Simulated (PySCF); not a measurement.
Finite-field polarisability of Te²⁺ (tellurium, charge +2)

[Kr] 4d10 5s2 5p2, high-spin 3P determinant. Calculation: PySCF 2.14, in def2-QZVPPD with the def2 core potential (28 electrons) (8s7p5d4f1g, 91 functions); scalar relativity through the core potential. Frozen: 4s2 4p6 4d10. Energy changes in a uniform field (μhartree):

```csv
axis,F (au),HF,MP2,CCSD,CCSD(T)
x,0.0036,-101.058,-99.584,-99.542,-99.534
x,0.0072,-404.252,-398.357,-398.192,-398.159
y,0.0036,-100.484,-99.477,-99.529,-99.543
y,0.0072,-402.001,-397.976,-398.178,-398.234
```

By symmetry the remaining axis equals y.

Derive α along x at CCSD(T) from the two fields.

With ΔE = −αF²/2 − γF⁴/24, α = −(16 ΔE(F) − ΔE(2F))/(6F²) = 15.36 bohr³.

And the mean polarisability at each level?

The components xx, yy, zz at CCSD(T) are 15.36, 15.36, 15.36, the third axis being equal by symmetry to one of the two computed. Means: HF 15.54, MP2 15.36, CCSD 15.36, CCSD(T) 15.36 bohr³.
